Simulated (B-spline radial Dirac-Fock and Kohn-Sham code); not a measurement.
## Electron momentum distribution of Fm: Compton profiles

System: the free fermium atom in the configuration 1s2 2s2 2p6 3s2 3p6 3d10 4s2 4p6 4d10 4f14 5s2 5p6 5d10 5f12 6s2 6p6 7s1 7p1 (not the ground configuration).

The computed values come from a radial B-spline solver: the impulse approximation on configuration-average Dirac-Fock orbitals. pz is in atomic units of momentum; subshell profiles are per electron, for a selection of subshells; open shells are spread over both j values by their weights.

| pz | J total | J 3p3/2 | J 3d3/2 | J 5f7/2 | J 7p3/2 |
| --- | --- | --- | --- | --- | --- |
| 0 | 13.19 | 0.0341 | 0.0218 | 0.150 | 1.66 |
| 0.1 | 12.94 | 0.0341 | 0.0218 | 0.150 | 1.62 |
| 0.2 | 12.13 | 0.0341 | 0.0218 | 0.150 | 1.27 |
| 0.3 | 11.08 | 0.0341 | 0.0218 | 0.150 | 0.710 |
| 0.4 | 10.25 | 0.0341 | 0.0218 | 0.150 | 0.298 |
| 0.5 | 9.728 | 0.0341 | 0.0218 | 0.150 | 0.103 |
| 0.6 | 9.387 | 0.0341 | 0.0218 | 0.150 | 0.0355 |
| 0.8 | 8.833 | 0.0341 | 0.0218 | 0.149 | 0.0154 |
| 1 | 8.243 | 0.0341 | 0.0218 | 0.148 | 0.0146 |
| 1.2 | 7.653 | 0.0341 | 0.0218 | 0.145 | 0.0110 |
| 1.4 | 7.127 | 0.0341 | 0.0218 | 0.140 | 0.00698 |
| 1.6 | 6.684 | 0.0341 | 0.0218 | 0.134 | 0.00402 |
| 1.8 | 6.315 | 0.0341 | 0.0218 | 0.127 | 0.00221 |
| 2 | 5.996 | 0.0341 | 0.0218 | 0.119 | 0.00124 |
| 2.5 | 5.292 | 0.0340 | 0.0218 | 0.0962 | 0.000575 |
| 3 | 4.608 | 0.0340 | 0.0218 | 0.0740 | 0.000551 |
| 4 | 3.389 | 0.0336 | 0.0218 | 0.0388 | 0.000344 |
| 5 | 2.590 | 0.0330 | 0.0218 | 0.0179 | 0.000126 |
| 7 | 1.846 | 0.0305 | 0.0217 | 0.00344 | 5.46e-05 |
| 10 | 1.212 | 0.0240 | 0.0209 | 0.00165 | 2.54e-05 |
| 15 | 0.6156 | 0.0113 | 0.0173 | 0.00104 | 5.98e-06 |
| 20 | 0.3554 | 0.00403 | 0.0121 | 0.000373 | 4.05e-06 |
| 30 | 0.1459 | 0.00150 | 0.00424 | 3.84e-05 | < 1e-6 |
| 40 | 0.07153 | 0.00134 | 0.00128 | 4.62e-06 | < 1e-6 |
| 60 | 0.02394 | 0.000481 | 0.000131 | < 1e-6 | < 1e-6 |
| 100 | 0.005965 | 4.30e-05 | 3.96e-06 | < 1e-6 | < 1e-6 |

J(0) = 13.19. The 7s1/2 subshell gives the largest part, 13 %.

Mean momentum ⟨p⟩ by subshell (a.u.): 1s1/2 132, 2s1/2 46.8, 2p1/2 60.3, 2p3/2 45.6, 3s1/2 22.8, 3p1/2 27.1, 3p3/2 22.7, 3d3/2 27.3, 3d5/2 26.0, 4s1/2 12.3, 4p1/2 13.8, 4p3/2 12.1, 4d3/2 13.6, 4d5/2 13.1, 4f5/2 14.5, 4f7/2 14.3, 5s1/2 6.33, 5p1/2 6.83, 5p3/2 5.97, 5d3/2 6.13, 5d5/2 5.88, 5f5/2 4.81, 5f7/2 4.64, 6s1/2 2.62, 6p1/2 2.65, 6p3/2 2.11, 7s1/2 0.613, 7p1/2 0.484, 7p3/2 0.419.
